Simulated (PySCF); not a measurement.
Isomers of C3H5Cl3OSi, one GFN2-xTB conformer each. Single-point energies are computed at PBE0/pcSseg-1 (PySCF, gas phase, no added dispersion term), electronic only.

```csv
SMILES,GFN2-xTB relative energy (kJ/mol)
O=C[SiH2]CC(Cl)(Cl)Cl,214.8
[SiH3]O/C(=C\Cl)C(Cl)Cl,0.1
C[Si@H](C=O)C(Cl)(Cl)Cl,249.2
O=C([SiH3])CC(Cl)(Cl)Cl,168.0
O=C[C@H]([SiH3])C(Cl)(Cl)Cl,146.3
[SiH3]O/C(=C/Cl)C(Cl)Cl,0.0
O=CC[SiH2]C(Cl)(Cl)Cl,180.7
```

Conformers: `[O:1]=[CH:2][SiH2:3][CH2:4][C:5]([Cl:6])([Cl:7])[Cl:8]` with O1–C2–Si3–C4 2°, C2–Si3–C4–C5 -172°; `[SiH3:1][O:2]/[C:3](=[CH:4]\[Cl:5])[CH:6]([Cl:7])[Cl:8]` with Si1–O2–C3–C4 8°, O2–C3–C6–Cl7 102°; `[CH3:1][Si@H:2]([CH:3]=[O:4])[C:5]([Cl:6])([Cl:7])[Cl:8]` with C1–Si2–C3–O4 63°; `[O:1]=[C:2]([SiH3:3])[CH2:4][C:5]([Cl:6])([Cl:7])[Cl:8]` with O1–C2–C4–C5 114°; `[O:1]=[CH:2][C@H:3]([SiH3:4])[C:5]([Cl:6])([Cl:7])[Cl:8]` with O1–C2–C3–Si4 -81°; `[SiH3:1][O:2]/[C:3](=[CH:4]/[Cl:5])[CH:6]([Cl:7])[Cl:8]` with Si1–O2–C3–C4 -155°, O2–C3–C6–Cl7 61°; `[O:1]=[CH:2][CH2:3][SiH2:4][C:5]([Cl:6])([Cl:7])[Cl:8]` with O1–C2–C3–Si4 -87°, C2–C3–Si4–C5 -173°.

Question: What does PBE0/pcSseg-1 give for the same structures?

Answer: 
```json
{"SMILES": "[SiH3]O/C(=C/Cl)C(Cl)Cl", "PBE0/pcSseg-1 E (Eh)": "-1861.74424", "PBE0/pcSseg-1 (kJ/mol)": "0.0", "GFN2-xTB (kJ/mol)": "0.0", "point group": "C1"}
{"SMILES": "[SiH3]O/C(=C\\Cl)C(Cl)Cl", "PBE0/pcSseg-1 E (Eh)": "-1861.74298", "PBE0/pcSseg-1 (kJ/mol)": "3.3", "GFN2-xTB (kJ/mol)": "0.1", "point group": "C1"}
{"SMILES": "O=CC[SiH2]C(Cl)(Cl)Cl", "PBE0/pcSseg-1 E (Eh)": "-1861.73928", "PBE0/pcSseg-1 (kJ/mol)": "13.0", "GFN2-xTB (kJ/mol)": "180.7", "point group": "C1"}
{"SMILES": "C[Si@H](C=O)C(Cl)(Cl)Cl", "PBE0/pcSseg-1 E (Eh)": "-1861.73627", "PBE0/pcSseg-1 (kJ/mol)": "20.9", "GFN2-xTB (kJ/mol)": "249.2", "point group": "C1"}
{"SMILES": "O=C[C@H]([SiH3])C(Cl)(Cl)Cl", "PBE0/pcSseg-1 E (Eh)": "-1861.72527", "PBE0/pcSseg-1 (kJ/mol)": "49.8", "GFN2-xTB (kJ/mol)": "146.3", "point group": "C1"}
{"SMILES": "O=C[SiH2]CC(Cl)(Cl)Cl", "PBE0/pcSseg-1 E (Eh)": "-1861.72496", "PBE0/pcSseg-1 (kJ/mol)": "50.6", "GFN2-xTB (kJ/mol)": "214.8", "point group": "C1"}
{"SMILES": "O=C([SiH3])CC(Cl)(Cl)Cl", "PBE0/pcSseg-1 E (Eh)": "-1861.71905", "PBE0/pcSseg-1 (kJ/mol)": "66.1", "GFN2-xTB (kJ/mol)": "168.0", "point group": "C1"}
```

Both levels put the same isomer lowest; measured from each level's own lowest isomer, the values differ by up to 228.3 kJ/mol (C[Si@H](C=O)C(Cl)(Cl)Cl: 249.2 against 20.9). As drawn, the lowest has an Si–O bond and a C=C bond outside aromatic rings, which the highest lacks; the highest has a C=O bond and an Si–C bond, which the lowest lacks. Neighbours about 10 kJ/mol apart or less ([SiH3]O/C(=C/Cl)C(Cl)Cl and [SiH3]O/C(=C\Cl)C(Cl)Cl; [SiH3]O/C(=C\Cl)C(Cl)Cl and O=CC[SiH2]C(Cl)(Cl)Cl; O=CC[SiH2]C(Cl)(Cl)Cl and C[Si@H](C=O)C(Cl)(Cl)Cl; O=C[C@H]([SiH3])C(Cl)(Cl)Cl and O=C[SiH2]CC(Cl)(Cl)Cl) can change places with a better method, another conformer or zero-point energy. [SiH3]O/C(=C/Cl)C(Cl)Cl and [SiH3]O/C(=C\Cl)C(Cl)Cl are stereoisomers, 3.3 kJ/mol apart in the conformers taken.

Question: Which frontier levels, dipoles and rotational constants go with these structures?

Answer: 
| SMILES | HOMO (eV, PBE0/pcSseg-1) | LUMO (eV) | dipole (D) | A, B, C (MHz) |
| --- | --- | --- | --- | --- |
| [SiH3]O/C(=C/Cl)C(Cl)Cl | -7.13 | -0.98 | 0.83 | 1233, 698.9, 604.0 |
| [SiH3]O/C(=C\Cl)C(Cl)Cl | -7.07 | -0.97 | 1.51 | 1382, 596.8, 522.4 |
| O=CC[SiH2]C(Cl)(Cl)Cl | -7.75 | -1.32 | 1.54 | 1589, 541.5, 537.2 |
| C[Si@H](C=O)C(Cl)(Cl)Cl | -7.27 | -1.80 | 1.47 | 1274, 752.3, 660.8 |
| O=C[C@H]([SiH3])C(Cl)(Cl)Cl | -7.84 | -1.40 | 1.90 | 1174, 882.9, 708.8 |
| O=C[SiH2]CC(Cl)(Cl)Cl | -7.25 | -1.67 | 2.06 | 1494, 571.1, 545.0 |
| O=C([SiH3])CC(Cl)(Cl)Cl | -7.34 | -1.87 | 1.97 | 1480, 736.2, 642.3 |

Question: As an exercise, what shares would exp(−E/RT) give at 2000 K from these electronic energies alone (no entropy, no degeneracies)?

Answer: RT = 16.629 kJ/mol: [SiH3]O/C(=C/Cl)C(Cl)Cl 37.4 %, [SiH3]O/C(=C\Cl)C(Cl)Cl 30.6 %, O=CC[SiH2]C(Cl)(Cl)Cl 17.1 %, C[Si@H](C=O)C(Cl)(Cl)Cl 10.6 %, O=C[C@H]([SiH3])C(Cl)(Cl)Cl 1.9 %, O=C[SiH2]CC(Cl)(Cl)Cl 1.8 %, O=C([SiH3])CC(Cl)(Cl)Cl 0.7 %.

Cost: 7 timed runs behind this (PBE0/pcSseg-1 NMR shielding; inputs of 13 atoms) took 31 to 71 s of wall time each (median 56 s), on one thread of Arm Neoverse N1 or Arm Neoverse V2. The hosts were shared with other jobs, which can slow a run.
